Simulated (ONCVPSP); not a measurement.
# uranium (U): one change to an ONCV potential, before and after

* Element: U (Z = 92)
* Generator: ONCVPSP 4.0.1
* Type: optimised norm-conserving Vanderbilt (ONCV)
* Functional: LDA (Perdew-Zunger)
* Relativity: scalar-relativistic
* Frozen core: [Xe] 4f14 5d10
* Valence charge: 14
* Reference configuration: 5f3 6s2 6p6 6d1 7s1.5 (charge +0.5)
* Partial waves: 6s+7s: rc 2.30 bohr, ncon 4, nbas 8, qcut 5.5 1/bohr, 3 projectors, debl 0.8 Ha; 6p: rc 1.85 bohr, ncon 3, nbas 7, qcut 5.3 1/bohr, 2 projectors, debl 0.8 Ha; 6d: rc 4.00 bohr, ncon 4, nbas 9, qcut 4.6 1/bohr, 3 projectors, debl 1.8 Ha; 5f: rc 1.40 bohr, ncon 3, nbas 7, qcut 7.5 1/bohr, local
* Local potential: the f channel
* Core correction: Teter function fitted to the true core (icmod 2), fcfact 0.2

In the p channel the program set the typed energies aside and used -0.967, 0.250 Ha.

Change: f: nproj 1; local potential polynomial inside 1.35 bohr (lpopt 1, dvloc0 0 Ha).

Cutoffs: the cutoffs (Ha) at which the residual kinetic energy of the hardest occupied pseudo-wave falls to 1 and 0.1 mHa per electron; they do not see the model core or the augmentation charge, which bear on the density cutoff. Errors are all-electron minus pseudo energies relative to the spin-unpolarised reference configuration.

Problem. What does the change do?

Solution. The lowest positive-energy flag moves from p at 63.1 eV to s at 37.9 eV; the errors of the 4 common tests hardly move; neither file shows a bound ghost.

| quantity | base | changed |
| --- | --- | --- |
| bound ghosts | none | none |
| GHOST(+) flags under 300 eV | p at 63.1 eV, s at 87.5 eV, d at 158.4 eV | s at 37.9 eV, p at 96.2 eV |
| error for 5f3 6s2 6p6 6d1 7s2, meV [ΔE -2.82 eV] | +1.6 | +1.6 |
| error for 5f3 6s2 6p6 6d1 7s1, meV [ΔE 4.11 eV] | -2.2 | -2.2 |
| error for 5f3 6s2 6p6 6d1 7s0, meV [ΔE 16.46 eV] | -9.1 | -9.1 |
| error for 5f4 6s2 6p6 6d0 7s1, meV [ΔE 3.53 eV] | -67 | -59 |
| s: phases at 2.33 bohr within 0.05 rad from the reference energy up to (Ha; the scan ends near 5) | to the end of the scan | to the end of the scan |
| p: phases at 1.88 bohr within 0.05 rad from the reference energy up to (Ha; the scan ends near 5) | 2.2 | 2.9 |
| d: phases at 4.07 bohr within 0.05 rad from the reference energy up to (Ha; the scan ends near 5) | 4.7 | 4.7 |
| f: phases at 1.42 bohr within 0.05 rad from the reference energy up to (Ha; the scan ends near 5) | 2.3 | 3.1 |
| rms error of d²Exc/dni dnj with the model core, mHa | 1.62 | 1.62 |

The phases are scanned on a grid, which can step over a narrow ghost, so a range of agreement may be shorter than given.

Time and hardware: of two timed runs behind this, the shorter took 4.8 s of wall time and the longer 5 s, on one thread (processor not recorded).
